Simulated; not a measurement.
Ionisation ladder of hafnium, from Hf LXVII to Hf LXXII. Each ion is in the ground configuration listed by NIST, and IE = E(next ion) - E(this ion), with E = 0 for the bare nucleus. Method: non-relativistic Kohn-Sham, LDA (Slater exchange, Perdew-Wang correlation), spin-unpolarised, spherical densities, point nucleus; relativity is left out, which matters for an element this heavy; computed with a radial shooting solver on a logarithmic mesh with Libxc functionals.

species    configuration  IE, Delta-SCF (eV)  <r> HOMO (bohr)  IE, NIST (eV)    kind  error (eV)
Hf LXVII    [He] 2s2 2p2             15820.6           0.0722          17280  theory     -1459.4
Hf LXVIII   [He] 2s2 2p1             16139.6           0.0718          17680  theory     -1540.4
Hf LXIX         [He] 2s2             16584.8           0.0851          18180  theory     -1595.2
Hf LXX          [He] 2s1             16830.3           0.0848        18502.3  theory     -1672.1
Hf LXXI             [He]               69337           0.0210        74565.9  theory     -5228.9
Hf LXXII             1s1               70341           0.0209        76077.7  theory     -5736.9

Reference values: NIST Atomic Spectra Database (exp. = measured, semi-emp. = semi-empirical, theory = theoretical value adopted there). The ionisation energy per charge of the ion left behind rises most, in proportion, at Hf LXXI ([He]), from 240.43 to 976.58 eV. Relativity is left out here, which matters for elements this heavy. Spin polarisation and multiplet splitting are left out, so open shells lie too high by an amount that depends on their filling.

Beside tabulated values, note that spin-unpolarised runs miss the spin-polarisation part of the exchange energy of open shells.

Timing: 6 timed runs behind this needed 0.02 to 0.03 s of wall time each (median 0.02 s), on one thread (processor not recorded).
